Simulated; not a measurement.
Species: Lu III. Configuration: [Xe] 4f14 5d1 (not the ground configuration).

Method: scalar-relativistic Kohn-Sham, PBE, spin-polarised, spherical densities, point nucleus; open shells are filled with parallel spins first (spin-orbit coupling, left out, can overturn this in heavy ions); computed with a radial shooting solver on a logarithmic mesh with Libxc functionals.

Energy parts (hartree):
total: -14562.5929
kinetic: 15914.6853
electron-nucleus: -35851.6375
Hartree: 5674.1893
exchange-correlation: -299.8300

Orbitals (lengths in bohr, moments of r in powers of bohr; r(90%) holds 90 % of the orbital's charge):
| orbital | occ. | eigenvalue (hartree) | r(90%) | <r> |
|---|---|---|---|---|
| 1s down | 1 | -2324.812 | 0.0351 | 0.01932 |
| 1s up | 1 | -2324.811 | 0.0351 | 0.01932 |
| 2s up | 1 | -396.1826 | 0.127 | 0.08183 |
| 2s down | 1 | -396.1816 | 0.127 | 0.08183 |
| 2p up | 3 | -348.5678 | 0.119 | 0.07292 |
| 2p down | 3 | -348.5670 | 0.119 | 0.07292 |
| 3s down | 1 | -90.20024 | 0.312 | 0.2126 |
| 3s up | 1 | -90.20005 | 0.312 | 0.2126 |
| 3p down | 3 | -75.91422 | 0.318 | 0.2123 |
| 3p up | 3 | -75.91407 | 0.318 | 0.2123 |
| 3d up | 5 | -58.77635 | 0.299 | 0.1925 |
| 3d down | 5 | -58.77603 | 0.299 | 0.1925 |
| 4s up | 1 | -18.38835 | 0.687 | 0.4779 |
| 4s down | 1 | -18.38823 | 0.687 | 0.4779 |
| 4p up | 3 | -13.70186 | 0.739 | 0.5078 |
| 4p down | 3 | -13.70180 | 0.739 | 0.5078 |
| 4d up | 5 | -7.59193 | 0.823 | 0.5476 |
| 4d down | 5 | -7.59169 | 0.823 | 0.5475 |
| 5s up | 1 | -2.79016 | 1.69 | 1.172 |
| 5s down | 1 | -2.77709 | 1.69 | 1.169 |
| 5p up | 3 | -1.71148 | 2.05 | 1.391 |
| 5p down | 3 | -1.69184 | 2.04 | 1.385 |
| 4f up | 7 | -0.89412 | 1.25 | 0.7240 |
| 4f down | 7 | -0.89080 | 1.24 | 0.7198 |
| 5d up | 1 | -0.56618 | 3.55 | 2.262 |
| 5d down | 0 | -0.53620 | 3.51 | 2.244 |

The highest occupied level is 5d up at -15.406 eV. Summed over all electrons, <r^2> = 38.61 bohr^2, which gives a Langevin (diamagnetic) susceptibility term of -30.6 x 10^-6 cm^3/mol. The density falls to 0.001 e/bohr^3 at r = 3.57 bohr.

Run time: the calculation behind this took 0.42 s of wall time on one thread (processor not recorded).
